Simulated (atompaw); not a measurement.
**Am (Z = 95) PAW (atompaw): all-electron and pseudo phase curves**

atompaw 4.2.0.5 input, output lines left out:

```
Am 95
GGA-PBE loggrid 2001 logderivrange -5 5 251
7 7 6 5 0 0
7 0 1
7 1 1
6 2 1
5 3 6
0 0 0
c
c
c
c
c
v
v
c
c
c
c
v
v
c
c
c
v
c
c
2
3.00 2.50 2.80 2.10
n
n
y
0.15
n
custom polynom gramschmidtortho besselshape
3 0.5 vpsmatchnc
2.40
3.00
2.45
2.80
3.00
3.00
```

The phase is arctan(r·u′/u) with u = r·R(r), unwrapped; energies in Ry, scanned from -5 to 5 Ry. A pole is an energy at which the radial function vanishes at the test radius. The pseudo phase is shifted by a multiple of π to meet the all-electron one at the reference energy, and phase errors are pseudo minus all-electron; the curves can meet again beyond the range given. Levels narrower than the energy grid can be missing from the lists of poles. Where the grid stepped over a known ghost or core level, its pole and its step of π were put in at the level’s energy.

**Question.** For each channel, where are the poles, and over which energies does the pseudopotential scatter like the atom?

**Answer.**

```tsv
channel	radius (bohr)	reference energy (Ry)	poles, all-electron	poles, pseudo	unbroken range about the reference energy with phases within 0.05 rad	phase error 1 Ry above the reference energy (rad)
s	3.01	-0.30	-2.80, 3.13	-2.81, 2.82	below 3.5	-0.011
p	3.01	-0.14	-1.59, 4.21	-3.18, -1.59, 3.95	above -3.1	-0.001
d	3.01	-0.33	0.49	0.49, 4.29	below 2.6	-0.000
```

Note: ghost states, extra bound levels that the all-electron valence spectrum of the same l lacks: s at -380.4 eV, p at -43.2 eV. A true bound ghost makes a file unfit for plane-wave use.

Phases in the p channel:

| E (Ry) | all-electron | pseudo |
| --- | --- | --- |
| -5.00 | 1.403 | 4.544 |
| -4.52 | 1.391 | 4.532 |
| -4.04 | 1.375 | 4.515 |
| -3.56 | 1.353 | 4.491 |
| -3.08 | 1.317 | 1.331 |
| -2.60 | 1.240 | 1.242 |
| -2.12 | 0.773 | 0.776 |
| -1.64 | -1.536 | -1.536 |
| -1.16 | -1.712 | -1.712 |
| -0.68 | -1.795 | -1.795 |
| -0.20 | -1.883 | -1.883 |
| 0.28 | -2.026 | -2.026 |
| 0.76 | -2.365 | -2.365 |
| 1.24 | -3.340 | -3.348 |
| 1.72 | -4.166 | -4.175 |
| 2.20 | -4.438 | -4.447 |
| 2.68 | -4.558 | -4.566 |
| 3.16 | -4.625 | -4.636 |
| 3.64 | -4.671 | -4.686 |
| 4.12 | -4.707 | -4.726 |
| 4.60 | -4.737 | -4.766 |

The phases are scanned on a grid, which can step over a narrow ghost, so a range of agreement may be shorter than given.

The atompaw run behind this took 2.8 s of wall time on one thread (processor not recorded).
